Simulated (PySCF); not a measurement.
**Which determinant of HgAt lies lowest?**

Unrestricted PBE0; PySCF, scalar-relativistic core potentials, basis sets Hg def2-SVP with ECP60, At def2-SVP with ECP60. Outer shells of the fragments: Hg 5d10 6s2; At 5d10 6s2 6p5.

Followed along the bond (rough minima from three points):

```csv
2Ms+1,unpaired,⟨S²⟩ at the start,R at minimum (Å),Te (eV)
2,σ ↑,0.76,2.96,0.00
4,"σ ↑, π ↑↑",3.75,3.07,5.16
2,π ↑,0.75,none in the scan,≤ 0.47
```

Solutions found at the starting distance of 2.800 Å, counted from the lowest of them; the search is not exhaustive and high or unbound solutions are not listed, so other states can lie among these:

```
2Ms+1   unpaired   term  E (eV)  ⟨S²⟩  ⟨Lz²⟩  μ (D)
    2        σ ↑    ²Σ⁺    0.00  0.76   0.00  -1.88
    2        π ↑     ²Π    1.44  0.75   1.00   2.10
    2        π ↑     ²Π    4.51  0.78   1.00   0.47
    4  σ ↑, π ↑↑  mixed    5.25  3.75   2.01   4.24
    4  σ ↑, π ↑↑  mixed    5.39  3.75   2.01   4.28
    4  σ ↑↑, π ↑     ⁴Π    6.48  3.75   1.00   4.44
    4  σ ↑↑, π ↑     ⁴Π    6.69  3.75   1.02   1.47
    4      σ ↑↑↑    ⁴Σ⁺    8.06  3.75   0.00   1.79
```

A term symbol is given only where ⟨S²⟩ and ⟨Lz²⟩ are close to those of a pure state; real π, δ and φ orbitals otherwise mix terms. A positive dipole means Hg(−)At(+).

These are scalar-relativistic numbers at best; spin–orbit coupling would shift them, the dissociation energy most. Counting both spins, an empty level lies below a filled one in some of these solutions, because spin and occupation are held.

Time and hardware: the PySCF run behind this (2 atoms in its input) took 14 s of wall time on one thread of Intel Xeon 6975P-C (Granite Rapids). The host was shared with other jobs.
